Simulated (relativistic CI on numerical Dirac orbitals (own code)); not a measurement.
## Forbidden lines of Bk²⁰⁺

Computed by Dirac-Coulomb-Breit CI, KLI orbitals optimised for each configuration, QED by a radiative potential, unscaled Slater integrals (own radial code, finite nucleus).

Configurations in the expansion (outside the closed core [Kr] 4d10): 4f14 5s2 5p6 5d9, 4f14 5s2 5p6 5d8 5f, 4f14 5s2 5p5 5d10, 4f14 5s2 5p6 5d8 6s, 4f14 5s2 5p6 5d8 5g, 4f14 5s 5p6 5d10, 4f14 5s2 5p6 5d8 6p, 4f14 5s2 5p5 5d9 5f, 4f14 5s2 5p6 5d7 5f 6s, 4f14 5s2 5p6 5d7 6s 6p, 4f14 5s2 5p6 5d8 6d, 4f14 5s2 5p5 5d9 5g, 4f14 5s 5p6 5d9 5f, 4f14 5s2 5p5 5d9 6s, 4f14 5s2 5p6 5d8 7s, 4f14 5s2 5p6 5d8 6f, 4f14 5s2 5p6 5d7 5f 5g, 4f14 5s2 5p6 5d8 7p, 4f14 5s2 5p6 5d8 7f, 4f14 5s2 5p6 5d8 8p, 4f14 5s2 5p5 5d9 6d, 4f13 5s2 5p6 5d10, 4f14 5s 5p6 5d8 6s 6p, 4f14 5p6 5d10 6s, 4f14 5s2 5p6 5d7 6s2, 4f14 5s2 5p6 5d6 5f 6s2, 4f14 5s2 5p6 5d6 5g 6s2, 4f14 5s2 5p6 5d6 6s2 6p. Double excitations out of closed p, d and f shells are left out; levels of such configurations are missing from the list, as are those of other unlisted configurations, and high levels can miss mixing partners.

```
λ vac (nm)                              Lower                                  Upper  Type   A (s⁻¹)  E lower (cm⁻¹)  E upper (cm⁻¹)
    8.9188        4f14 5s2 5p6 5d9 2D_3/2 [2]        4f14 5s2 5p6 5d8 6s 2S_1/2 [81]    E2  1.15e+07          110367         1231598
    9.1274        4f14 5s2 5p6 5d9 2D_5/2 [1]        4f14 5s2 5p6 5d8 6s 2P_1/2 [33]    E2  9.29e+06               0         1095600
    9.1387        4f14 5s2 5p6 5d9 2D_5/2 [1]        4f14 5s2 5p6 5d8 6s 2G_7/2 [32]    E2  8.54e+05               0         1094251
    9.1612        4f14 5s2 5p6 5d9 2D_5/2 [1]        4f14 5s2 5p6 5d8 6s 2G_9/2 [30]    E2  8.07e+06               0         1091560
    9.1769        4f14 5s2 5p6 5d9 2D_5/2 [1]        4f14 5s2 5p6 5d8 6s 2P_3/2 [27]    E2  9.32e+06               0         1089690
    9.2614        4f14 5s2 5p6 5d9 2D_5/2 [1]        4f14 5s2 5p6 5d8 6s 4P_5/2 [25]    E2  6.45e+06               0         1079749
    9.3154        4f14 5s2 5p6 5d9 2D_3/2 [2]        4f14 5s2 5p6 5d8 6s 2F_5/2 [58]    E2  1.26e+07          110367         1183853
    9.3615        4f14 5s2 5p6 5d9 2D_3/2 [2]        4f14 5s2 5p6 5d8 6s 4F_3/2 [53]    E2  5.48e+06          110367         1178571
    9.4227        4f14 5s2 5p6 5d9 2D_5/2 [1]        4f14 5s2 5p6 5d8 6s 4F_5/2 [16]    E2  5.96e+05               0         1061267
    9.4363        4f14 5s2 5p6 5d9 2D_5/2 [1]        4f14 5s2 5p6 5d8 6s 4F_7/2 [15]    E2  6.77e+06               0         1059733
    9.8824        4f14 5s2 5p6 5d9 2D_5/2 [1]         4f14 5s2 5p6 5d8 6s 2S_1/2 [8]    E2  6.29e+06               0         1011901
    10.115  4f14 5s2 5p6 5d8 5f 4I°_15/2 [18]  4f14 5s2 5p6 5d7 5f 6s 4H°_13/2 [256]    E2  3.09e+06         1069560         2058161
    10.150        4f14 5s2 5p6 5d9 2D_3/2 [2]        4f14 5s2 5p6 5d8 6s 2P_1/2 [33]    E2  7.28e+06          110367         1095600
    10.164        4f14 5s2 5p6 5d9 2D_3/2 [2]        4f14 5s2 5p6 5d8 6s 2G_7/2 [32]    E2  7.32e+06          110367         1094251
    10.173  4f14 5s2 5p6 5d8 5f 4I°_15/2 [18]  4f14 5s2 5p6 5d7 5f 6s 4I°_15/2 [250]    E2  5.96e+06         1069560         2052592
    10.196  4f14 5s2 5p6 5d8 5f 4I°_13/2 [14]  4f14 5s2 5p6 5d7 5f 6s 4I°_15/2 [235]    E2  5.91e+05         1059142         2039902
    10.203  4f14 5s2 5p6 5d8 5f 4H°_13/2 [23]  4f14 5s2 5p6 5d7 5f 6s 4H°_13/2 [256]    E2  2.10e+06         1078094         2058161
    10.207  4f14 5s2 5p6 5d8 5f 4I°_13/2 [14]  4f14 5s2 5p6 5d7 5f 6s 2I°_13/2 [233]    E2  6.88e+06         1059142         2038861
    10.211        4f14 5s2 5p6 5d9 2D_3/2 [2]        4f14 5s2 5p6 5d8 6s 2P_3/2 [27]    E2  4.81e+06          110367         1089690
    10.229        4f14 5s2 5p6 5d9 2D_5/2 [1]         4f14 5s2 5p6 5d8 6s 2D_3/2 [6]    E2  8.72e+06               0          977572
    10.249  4f14 5s2 5p6 5d8 5f 4I°_15/2 [18]  4f14 5s2 5p6 5d7 5f 6s 4G°_11/2 [240]    E2  1.66e+06         1069560         2045275
    10.262  4f14 5s2 5p6 5d8 5f 4H°_13/2 [23]  4f14 5s2 5p6 5d7 5f 6s 4I°_15/2 [250]    E2  3.35e+06         1078094         2052592
    10.293        4f14 5s2 5p6 5d9 2D_5/2 [1]         4f14 5s2 5p6 5d8 6s 2D_5/2 [5]    E2  3.60e+06               0          971540
    10.306  4f14 5s2 5p6 5d8 5f 4I°_15/2 [18]  4f14 5s2 5p6 5d7 5f 6s 4I°_15/2 [235]    E2  2.79e+06         1069560         2039902
    10.314  4f14 5s2 5p6 5d8 5f 4I°_13/2 [14]  4f14 5s2 5p6 5d7 5f 6s 4H°_13/2 [226]    E2  1.83e+06         1059142         2028704
    10.316        4f14 5s2 5p6 5d9 2D_3/2 [2]        4f14 5s2 5p6 5d8 6s 4P_5/2 [25]    E2  3.15e+06          110367         1079749
    10.324   4f14 5s2 5p6 5d8 5f 2G°_9/2 [22]  4f14 5s2 5p6 5d7 5f 6s 2H°_11/2 [239]    E2  5.83e+06         1075912         2044503
    10.333        4f14 5s2 5p6 5d9 2D_3/2 [2]        4f14 5s2 5p6 5d8 6s 4P_3/2 [24]    E2  1.26e+06          110367         1078183
    10.352  4f14 5s2 5p6 5d8 5f 2H°_11/2 [31]  4f14 5s2 5p6 5d7 5f 6s 4H°_13/2 [256]    E2  4.28e+06         1092159         2058161
    10.377        4f14 5s2 5p6 5d9 2D_5/2 [1]         4f14 5s2 5p6 5d8 6s 2F_7/2 [4]    E2  1.07e+07               0          963703
    10.383  4f14 5s2 5p6 5d8 5f 4H°_11/2 [17]  4f14 5s2 5p6 5d7 5f 6s 4H°_13/2 [226]    E2  2.22e+06         1065605         2028704
    10.385   4f14 5s2 5p6 5d8 5f 2G°_9/2 [22]  4f14 5s2 5p6 5d7 5f 6s 2I°_13/2 [233]    E2  6.37e+05         1075912         2038861
    10.408  4f14 5s2 5p6 5d8 5f 4H°_13/2 [23]  4f14 5s2 5p6 5d7 5f 6s 2I°_13/2 [233]    E2  6.56e+05         1078094         2038861
    10.426  4f14 5s2 5p6 5d8 5f 4I°_15/2 [18]  4f14 5s2 5p6 5d7 5f 6s 4H°_13/2 [226]    E2  6.09e+05         1069560         2028704
    10.429  4f14 5s2 5p6 5d8 5f 4I°_13/2 [14]  4f14 5s2 5p6 5d7 5f 6s 6H°_15/2 [216]    E2  1.67e+06         1059142         2018011
    10.438  4f14 5s2 5p6 5d8 5f 4I°_15/2 [18]  4f14 5s2 5p6 5d7 5f 6s 6I°_17/2 [225]    E2  1.93e+06         1069560         2027557
    10.505   4f14 5s2 5p6 5d8 5f 2H°_9/2 [26]  4f14 5s2 5p6 5d7 5f 6s 2I°_13/2 [233]    E2  1.63e+06         1086908         2038861
    10.513   4f14 5s2 5p6 5d8 5f 2G°_9/2 [35]  4f14 5s2 5p6 5d7 5f 6s 4H°_13/2 [256]    E2  2.98e+06         1106998         2058161
    10.516        4f14 5s2 5p6 5d9 2D_3/2 [2]        4f14 5s2 5p6 5d8 6s 4F_5/2 [16]    E2  3.10e+06          110367         1061267
    10.520  4f14 5s2 5p6 5d8 5f 4H°_13/2 [23]  4f14 5s2 5p6 5d7 5f 6s 4H°_13/2 [226]    E2  6.89e+05         1078094         2028704
    10.524        4f14 5s2 5p6 5d9 2D_5/2 [1]         4f14 5s2 5p6 5d8 6s 4F_9/2 [3]    E2  6.10e+05               0          950236
    10.551  4f14 5s2 5p6 5d8 5f 2H°_11/2 [31]  4f14 5s2 5p6 5d7 5f 6s 4I°_15/2 [235]    E2  7.91e+05         1092159         2039902
    10.618   4f14 5s2 5p6 5d8 5f 2H°_9/2 [26]  4f14 5s2 5p6 5d7 5f 6s 4H°_13/2 [226]    E2  1.43e+06         1086908         2028704
    10.629  4f14 5s2 5p6 5d8 5f 4H°_11/2 [17]  4f14 5s2 5p6 5d7 5f 6s 6G°_13/2 [209]    E2  6.19e+05         1065605         2006432
    10.674  4f14 5s2 5p6 5d8 5f 4G°_11/2 [37]  4f14 5s2 5p6 5d7 5f 6s 4I°_15/2 [250]    E2  2.64e+06         1115780         2052592
```

Terms are leading LS components. Brackets give the number of a level in order of energy, since labels repeat. The list gives strong lines, with weight on those to low levels, among the lowest 400 of 5511 levels, so that lines to higher ones, which can be the strongest, are missing. Levels whose partners in the same complex of configurations lie outside the list can be far off, and so can their lines. Rates are taken at the computed energies, electric ones in the length gauge.

At this charge energies of transitions that change n are usually good to better than 1 %, and those within a shell (Δn = 0) to a few per cent.

LS names give the leading component of a level, which can be under half, so a name can repeat, a term be missing and a line seem to break the LS rules.

The run behind this needed 7.4 s (wall time) on one thread of Intel Xeon 6975P-C (Granite Rapids). The host was shared with other jobs.
